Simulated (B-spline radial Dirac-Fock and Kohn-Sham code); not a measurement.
**Elastic scattering of 137 keV electrons by neutral protactinium**

Level of theory: relativistic (Dirac) partial waves in the static field of the Dirac-Fock atom with Furness-McCarthy exchange, without polarisation or absorption potentials; a B-spline atomic structure program.

```
θ (°)  dσ/dΩ (a₀²/sr)  Sherman function
    0            1920             0.000
  0.5             632             0.000
    1             184             0.000
    2            33.8             0.000
    4            4.44             0.000
    8           0.474             0.000
   12           0.121             0.001
   16          0.0435             0.004
   24          0.0103             0.017
   32         0.00375             0.034
   45         0.00122             0.035
   60        0.000534            -0.036
   75        0.000299            -0.165
   90        0.000192            -0.313
  105        0.000135            -0.440
  120        0.000102            -0.512
  135        8.20e-05            -0.502
  150        7.04e-05            -0.402
  165        6.43e-05            -0.223
  180        6.23e-05             0.000
```

Q: What integrated cross sections go with this distribution?

A: The total elastic cross section is 0.948 a₀², the first transport cross section 0.00415 a₀² and the second, weighted with (3/2) sin²θ, 0.00909 a₀². The mean deflection is ⟨1 − cos θ⟩ = 0.00438, and 0.073 % of the collisions scatter beyond 90°.

Values without a named source are computed, but for edge energies of neutral atoms, which are taken from tables.
